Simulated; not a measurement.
Reactions of C2H7BClN (`CNB(C)Cl`).

Isolated molecules relaxed with PBE0-D4/def2-TZVP; ΔE leaves out vibrations. CBS: MP2 limit from def2 TZ/QZ plus the TZ coupled-cluster correction, frozen cores. This one scheme is used for every species. DFT in def2-TZVPP. Open shells (•) are unrestricted, without spin–orbit coupling. One conformer a species, not always the lowest.

```json
{"reaction": "`CNB(C)Cl` + `[SiH3]SS` → `CSS[SiH3]` + `CB(N)Cl`", "HF/CBS(def2) (kJ/mol)": "-32", "r2SCAN-D4 (kJ/mol)": "-40", "B2PLYP (kJ/mol)": "-36"}
{"reaction": "`CNB(C)Cl` → `CNBCl` + `[CH2]` (triplet)", "HF/CBS(def2) (kJ/mol)": "329", "r2SCAN-D4 (kJ/mol)": "462", "B2PLYP (kJ/mol)": "470"}
{"reaction": "`CNB(C)Cl` + H₂O → `CNB(C)O` + HCl", "HF/CBS(def2) (kJ/mol)": "-23", "r2SCAN-D4 (kJ/mol)": "-12", "B2PLYP (kJ/mol)": "-15"}
{"reaction": "`CNB(C)Cl` → `C[B]Cl`• + `C[NH]`•", "HF/CBS(def2) (kJ/mol)": "433", "r2SCAN-D4 (kJ/mol)": "536", "B2PLYP (kJ/mol)": "555"}
{"reaction": "`CNB(C)Cl` + `CC(=O)O` → `CB(Cl)OC(C)=O` + CH₃NH₂", "HF/CBS(def2) (kJ/mol)": "28", "r2SCAN-D4 (kJ/mol)": "41", "B2PLYP (kJ/mol)": "40"}
{"reaction": "`CNB(C)Cl` + `O[SiH3]` → `CB(Cl)O[SiH3]` + CH₃NH₂", "HF/CBS(def2) (kJ/mol)": "-15", "r2SCAN-D4 (kJ/mol)": "-2", "B2PLYP (kJ/mol)": "-2"}
{"reaction": "`CNB(C)Cl` + `BNCO` → `BNC(C)O` + `CB(N)Cl`", "HF/CBS(def2) (kJ/mol)": "-49", "r2SCAN-D4 (kJ/mol)": "-52", "B2PLYP (kJ/mol)": "-48"}
{"reaction": "`CNB(C)Cl` + NH₃ → `CB(N)Cl` + CH₃NH₂", "HF/CBS(def2) (kJ/mol)": "1", "r2SCAN-D4 (kJ/mol)": "10", "B2PLYP (kJ/mol)": "9"}
{"reaction": "`CNB(C)Cl` → `CBCl` + `C=N`", "HF/CBS(def2) (kJ/mol)": "232", "r2SCAN-D4 (kJ/mol)": "273", "B2PLYP (kJ/mol)": "254"}
{"reaction": "`CNB(C)Cl` + H₂ → `CBNC` + HCl", "HF/CBS(def2) (kJ/mol)": "54", "r2SCAN-D4 (kJ/mol)": "79", "B2PLYP (kJ/mol)": "68"}
```

**Question.** Give the CCSD(T)/CBS values in the same order. (Estimate.)

**Answer.** The program gave: -37, 482, -9, 576, 40, -1, -51, 13, 263, 73 kJ/mol.

Largest T1 diagnostic: 0.015, for `CC(=O)O`.

Wall times of runs on species here (2 to 13 atoms): PBE0-D4/def2-TZVPP single point (23 runs), 0.05 to 4.7 s each on 2 to 4 threads, plus one NVIDIA H100 GPU for one of the runs; PBE0-D4/def2-TZVP vibrational analysis (20 runs), 0.15 s to 3.1 min each on 2 to 4 threads. They ran on various AMD EPYC, Arm Neoverse and Intel Xeon processors (where recorded). Some hosts and some GPUs were shared, so the times are rough. The program was a development build.
